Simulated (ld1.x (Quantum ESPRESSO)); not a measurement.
Tc (Z = 43): excitation energies, all-electron against TM semilocal

| Property | Result |
| --- | --- |
| Element | technetium (Tc) |
| Generator | ld1.x (Quantum ESPRESSO) 7.5 |
| Type | norm-conserving Troullier–Martins (semilocal form) |
| Functional | LDA (PZ) |
| Relativity | scalar-relativistic |
| Frozen core | [Ar] 3d10 |
| Valence charge | 15 |
| Reference configuration | 4s2 4p6 4d5.5 5s1.5 5p0 |
| Partial waves | 4s (bound): rc 1.10 bohr; 4d (bound): rc 1.90 bohr; 4p (bound): rc 1.60 bohr |
| Local potential | the p channel |
| Core correction | a·sin(br)/r model core, default radius (core density twice the valence density) |

Occupied shells without a wave of their own: 5s. They enter only through the test configuration that unscreens the potential, and ld1.x also counts them in the model core charge.

Energies are relative to the spin-unpolarised reference configuration 4s2 4p6 4d5.5 5s1.5 5p0; without spin polarisation the order of configurations can differ from experiment. Spin-polarised rows fill each open shell by Hund’s rule, majority spin first.

ld1.x takes every shell without a wave as core, so the model core holds the 5s electrons as well and exchange and correlation see them twice. This cancels in the reference configuration, but the file is broken for other ones, and its errors say nothing about a proper core correction.

| valence configuration | charge | ΔE all-electron (eV) | error AE − PS (meV) |
| --- | --- | --- | --- |
| 4s2 4p6 4d5 5s2 5p0 | 0 | 0.597 | +38 |
| 4s2 4p6 4d5 5s1 5p0 | +1 | 9.028 | -124 |
| 4s2 4p6 4d5 5s0 5p0 | +2 | 24.231 | -600 |
| 4s2 4p6 4d5 5s0 5p2 | 0 | 8.491 | -41 |
| 4s2 4p5 4d5 5s2 5p0 | +1 | 52.161 | +7.0 |
| 4s2 4p6 4d6 5s1 5p0 | 0 | -0.269 | -35 |
| 4s2 4p6 4d6 5s0 5p0 | +1 | 7.146 | -299 |
| 4s2 4p6 4d5.5 5s1.5 5p0 (spin-polarised) | 0 | -3.003 | -49 |
| 4s2 4p6 4d5 5s2 5p0 (spin-polarised) | 0 | -2.898 | +35 |

The run behind this needed 2 s of wall time on one thread (processor not recorded).
